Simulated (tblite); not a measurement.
`C/[C]=C\[Si@H]1C[C@@H](F)C1` [radical] (doublet state). Structure optimised with GFN2-xTB, isolated species. This method treats the open shell by occupation alone, without spin polarisation.

```
atom  x, y, z in Å
C1     2.0948   -1.3729    0.2416
C2     2.3350    0.0609    0.2843
C3     1.7072    1.1927    0.2346
Si4   -0.1822    1.4247    0.0373
C5    -1.0392    0.3381   -1.2897
C6    -1.8656   -0.3758   -0.2110
F7    -1.6399   -1.7398   -0.2201
C8    -1.3207    0.2762    1.0677
H9     2.4790   -1.8401    1.1490
H10    1.0295   -1.6129    0.1524
H11    2.6185   -1.8109   -0.6089
H12    2.2477    2.1275    0.3006
H13   -0.5642    2.8393    0.0321
H14   -1.6535    0.8352   -2.0354
H15   -0.3939   -0.3645   -1.8115
H16   -2.9459   -0.2559   -0.3365
H17   -2.0978    0.7411    1.6680
H18   -0.8175   -0.4564    1.6938
```

Question: Where is the centre of mass (commonest isotopes), and what is the radius of gyration?

Answer: Mass 129.054 u; centre at (-0.104, 0.065, 0.008) Å; Rg = √(Σ m r²/M) = 2.063 Å. As Ia + Ib + Ic = 2 Σ m r², the three principal moments sum to 1098.8 u·Å².

Question: What is the longest distance between nuclei?

Answer: H9···H14, 5.86 Å; the next longest distance is 5.84 Å.

Question: How far apart are these pairs, which share no bond: Si4···H11, Si4···H15, C6···H17, C8···H13?

Answer: Si4···H11 4.328 Å (4 bonds apart); Si4···H15 2.581 Å (2 bonds apart); C6···H17 2.198 Å (2 bonds apart); C8···H13 2.866 Å (2 bonds apart).

Question: What are the angles H9–C1–H10, H9–C1–H11, C2–C1–H9, H14–C5–H15, Si4–C5–H15, C6–C5–H14, C5–C6–F7?

Answer: From the scalar product of the two bond vectors; for H9–C1–H10 it is -0.3781 Å² over 1.0905 × 1.0956 Å², cos θ = -0.3164. H9–C1–H10 108.4°; H9–C1–H11 107.9°; C2–C1–H9 109.9°; H14–C5–H15 107.6°; Si4–C5–H15 115.7°; C6–C5–H14 113.0°; C5–C6–F7 111.5°.

Question: What is the repulsion energy of the bare nuclei, Σ ZA·ZB/RAB?

Answer: 437.96 Eh over 153 pairs, with full nuclear charges and distances in bohr; the largest single term is 23.23 Eh (C3 with Si4).

Question: How far are the heavy atoms from their best plane (unweighted least squares)?

Answer: 0.594 Å rms; C1 0.01, C2 0.01, C3 0.01, Si4 0.01, C5 1.18, C6 0.00, F7 0.01, C8 1.19 Å (magnitudes).

Question: Write the matrix of distances between heavy atoms (Å, lower triangle).

Answer: 
```
C1    0.000
C2    1.454  0.000
C3    2.595  1.295  0.000
Si4   3.613  2.874  1.914  0.000
C5    3.885  3.734  3.255  1.917  0.000
C6    4.109  4.252  3.927  2.477  1.535  0.000
F7    3.781  4.393  4.473  3.494  2.413  1.383  0.000
C8    3.882  3.745  3.271  1.918  2.375  1.535  2.413  0.000
```

Its GFN2-xTB frequencies are all real (lowest 30 cm⁻¹).

Time: 0.7 s of wall time. Hardware: one thread, Arm Neoverse V2 (aarch64), shared host with 96 logical CPUs at a one-minute load of 52. This is the geometry optimisation.

One conformer stands for the species.

All values are computed, not measured.
